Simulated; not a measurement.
CH3FSi, SMILES `C[Si]F` (lower singlet) (charge 0, multiplicity 1). This singlet lies 1.87 eV below the relaxed triplet at the level frozen-core CCSD(T)/cc-pVTZ.

Cartesian coordinates (Å):
SMILES: C[Si]F
```xyz
6

C     -0.5468     0.0029    -0.0783
Si     1.1366    -0.8373    -0.3004
F      2.0569     0.2693     0.4596
H     -1.3581    -0.5547    -0.5505
H     -0.7680     0.1056     0.9909
H     -0.5219     1.0163    -0.4948
```
Charge 0, spin multiplicity 1.

The restricted HF start is unstable towards unrestricted orbitals.

Question: Give the natural occupations of the active orbitals, the CASSCF energy and the corrected energy for frozen-core SC-NEVPT2@CASSCF(2e,2o)/cc-pVTZ // B3LYP-D3(BJ)/def2-TZVP run with an electronic-structure code.

Answer: 
```yaml
natural_occupations: 1.91, 0.09
CASSCF energy: -428.0947 Ha
corrected_energy: -428.6026 Ha
```
